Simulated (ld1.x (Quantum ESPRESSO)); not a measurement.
# Configuration tests for fermium (TM)

| Property | Result |
| --- | --- |
| Element | fermium |
| Generator | ld1.x (Quantum ESPRESSO) 7.5 |
| Type | norm-conserving Troullier–Martins (Kleinman–Bylander form) |
| Functional | PBE |
| Relativity | fully relativistic |
| Frozen core | [Rn] |
| Valence charge | 14 |
| Reference configuration | 5f11.5 6d0.5 7s2 7p0 |
| Partial waves | 7p (bound, empty): rc 4.20 bohr; 6d (bound): rc 3.20 bohr; 5f (bound): rc 1.50 bohr; 7s (bound): rc 3.25 bohr |
| Local potential | the s channel |
| Core correction | none |

Open shells are filled in proportion to 2j + 1 (rel_dist='average').

Energies are relative to the spin-unpolarised reference configuration 5f11.5 6d0.5 7s2 7p0; without spin polarisation the order of configurations can differ from experiment. The frozen-core shift is the all-electron ΔE with the core orbitals held at their reference shape minus the fully relaxed ΔE.

Problem. Give the all-electron excitation energy and the error of the potential for: 5f12 6d0 7s2 7p0; 5f12 6d0 7s1 7p0; 5f12 6d0 7s0 7p0; 5f13 6d0 7s0 7p0; 5f12 6d0 7s1 7p1; 5f11 6d0 7s0 7p0; 5f10 6d0 7s0 7p0.

Solution.

```
valence configuration  charge  ΔE all-electron (eV)  error AE − PS (meV)  frozen-core shift (meV)
     5f12 6d0 7s2 7p0       0                -2.588                 -175                      +77
     5f12 6d0 7s1 7p0      +1                 4.172                 -143                      +58
     5f12 6d0 7s0 7p0      +2                16.820                 +101                      +53
     5f13 6d0 7s0 7p0      +1                 4.021                -1410                     +555
     5f12 6d0 7s1 7p1       0                 0.736                 -134                      +59
     5f11 6d0 7s0 7p0      +3                43.642                  -76                     +603
     5f10 6d0 7s0 7p0      +4                86.312                -2843                    +2925
```

These tests converged, but a pseudo level misses the all-electron one widely, so the file describes the atom poorly there or has found another state: 5f13 6d0 7s0 7p0: 5f by 1.7 eV; 5f10 6d0 7s0 7p0: 5f by 4.2 eV.

Time and hardware: the run behind this took 5.8 s of wall time on one thread (processor not recorded).
